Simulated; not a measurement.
Al2+, configuration [Ne] 3s1.

Calculated with a radial shooting solver on a logarithmic mesh with Libxc functionals: scalar-relativistic Kohn-Sham, PBE, spin-unpolarised, spherical densities, point nucleus.

Energy parts (hartree):
| part | energy |
|---|---|
| total | -241.76644 |
| kinetic | 242.24368 |
| electron-nucleus | -570.14870 |
| Hartree | 104.11581 |
| exchange-correlation | -17.97723 |

Orbitals (lengths in bohr, moments of r in powers of bohr):
orbital	occ.	eigenvalue (hartree)	<1/r>	<r^2>	<r>
1s	2	-56.31073	12.63	0.01946	0.1202
2s	2	-4.73213	2.343	0.4678	0.6248
2p	6	-3.31705	2.215	0.4582	0.6009
3s	1	-0.87272	0.6153	5.567	2.204

The highest occupied level is 3s at -23.748 eV. For comparison, the ionisation energy in NIST's Atomic Spectra Database is 28.448 eV (measured). In exact Kohn-Sham theory the highest level is minus the ionisation energy, but local and semilocal functionals leave it too shallow, through self-interaction and a potential that decays too fast; potentials with the right tail come closer.

Beside tabulated values, note that spin-unpolarised runs miss the spin-polarisation part of the exchange energy of open shells.

The run behind this took 0.05 s on one thread (processor not recorded).
